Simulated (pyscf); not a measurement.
Single points on ωB97X-D3(BJ)/def2-SVP structures (PySCF, gas phase).

SMILES: [O]=[W]([OH])([O]C=O)=[O]
```xyz
9

O      1.7801     1.8059     1.5983
C      1.3647     0.8371     1.0541
O      0.0973     0.3684     1.2397
W     -0.9739    -0.9951     0.4528
O     -0.0410    -1.6718    -0.7934
O     -1.2628    -2.2169     1.5931
O     -2.5841    -0.3351    -0.2506
H      1.9398     0.2033     0.3412
H     -3.5057    -0.5456    -0.0624
```

Question: What is the homolytic dissociation enthalpy (298 K, ωB97M-D3(BJ)/def2-TZVP) of the O–W bond of O=CH–O–W(=O)(=O)–OH (SMILES O=C[O][W](=[O])(=[O])[OH]), to •O–CH=O + [O=W(=O)–OH]•?

Answer: O–W to •O–CH=O + [O=W(=O)–OH]•: 102.5 kcal/mol. The 7 functionals that were run give +97.0 (PBE) to +107.3 kcal/mol (ωB97X-D3(BJ)/def2-TZVP). The radicals are drawn with the spin at the cut bond; how far it spreads was not checked. •O–CH=O lies 15.1 kcal/mol over its isomer O=C•–OH (electronic energy, ωB97M-D3(BJ)/def2-TZVP). Other isomers of [O=W(=O)–OH]• were not searched in full and may lie lower. Open-shell species with a d-block atom are single-reference here; other states, and whether the spin sits on metal or ligand, were not checked. Elements past Kr carry the def2 core potentials, without spin-orbit coupling.
